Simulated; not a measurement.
cis-[V(NH3)2(ox)2]- (C₄H₆N₂O₈V⁻). Charge -1, multiplicity 3. Geometry PBE-D4/def2-SVP.

```xyz
21

V    -0.143    0.000    0.022
N     1.501    1.391    0.430
H     1.740    1.094    1.389
H     1.034    2.307    0.488
H     2.352    1.489   -0.136
N     1.314   -1.386   -0.848
H     0.855   -2.304   -0.767
H     2.294   -1.479   -0.556
H     1.260   -1.088   -1.835
O    -1.205    1.619    0.135
C    -1.612    2.196   -0.988
O    -2.347    3.168   -1.063
C    -1.006    1.486   -2.261
O    -1.186    1.918   -3.392
O    -0.307    0.423   -1.929
O     0.270   -0.425    1.935
C    -0.302   -1.489    2.455
O    -0.147   -1.920    3.590
C    -1.249   -2.201    1.413
O    -1.927   -3.176    1.697
O    -1.189   -1.622    0.220
```

The 6-31G sets use Cartesian d functions. B3LYP takes the VWN-RPA correlation. Single mean-field runs in def2-TZVP are fitted with def2-universal-jkfit.

**Question.** Estimate the α-spin orbital energies around the gap (eV) with HF/6-31G, B3LYP-D4/6-31G, PBE0-D4/def2-SVP, PBE0-D4/def2-TZVP, CAM-B3LYP-D4/def2-TZVP.

**Answer.** 
| orbital | HF/6-31G | B3LYP-D4/6-31G | PBE0-D4/def2-SVP | PBE0-D4/def2-TZVP | CAM-B3LYP-D4/def2-TZVP |
| --- | --- | --- | --- | --- | --- |
| HOMO−9 | -10.42 | -4.87 | -5.20 | -5.54 | -7.04 |
| HOMO−8 | -10.01 | -4.67 | -5.03 | -5.40 | -6.90 |
| HOMO−7 | -9.09 | -4.44 | -4.78 | -5.14 | -6.64 |
| HOMO−6 | -8.94 | -4.24 | -4.53 | -4.87 | -6.32 |
| HOMO−5 | -8.75 | -3.93 | -4.18 | -4.52 | -6.04 |
| HOMO−4 | -8.39 | -3.67 | -3.93 | -4.28 | -5.78 |
| HOMO−3 | -8.19 | -3.16 | -3.46 | -3.80 | -5.35 |
| HOMO−2 | -8.16 | -3.04 | -3.33 | -3.69 | -5.22 |
| HOMO−1 | -7.54 | -2.22 | -2.77 | -3.01 | -4.64 |
| HOMO | -7.46 | -2.00 | -2.52 | -2.77 | -4.41 |
| LUMO | 4.78 | 1.36 | 1.49 | 1.29 | 2.42 |
| LUMO+1 | 5.96 | 2.25 | 2.80 | 2.32 | 3.02 |
| LUMO+2 | 6.00 | 2.55 | 2.91 | 2.51 | 3.63 |
| LUMO+3 | 6.38 | 2.79 | 3.17 | 2.78 | 3.94 |
| LUMO+4 | 6.60 | 3.20 | 3.41 | 3.02 | 3.98 |
| LUMO+5 | 6.78 | 3.54 | 4.02 | 3.78 | 4.70 |
| β HOMO | -7.53 | -2.97 | -3.22 | -3.60 | -5.11 |
| β LUMO | 4.78 | 2.14 | 2.45 | 2.16 | 2.98 |

Timing: 5 timed runs behind this (inputs of 21 atoms) took 4.7 to 12 s of wall time each (median 8 s), on one NVIDIA H100 GPU, with 2 threads of AMD EPYC 7R13. Of these: B3LYP-D4/6-31G single point, 4.7 s; PBE0-D4/def2-SVP single point, 7 s; CAM-B3LYP-D4/def2-TZVP single point, 11 s; PBE0-D4/def2-TZVP single point, 12 s. Launch command: `dft run in.yaml --threads 2 --pin off --events-out ev --progress --plain --max-ram 32768MiB --backend cuda --devices 0, --max-vram 18GiB`. Each time covers all that its run computed. The hosts and some GPUs were shared, and the program was a development build.
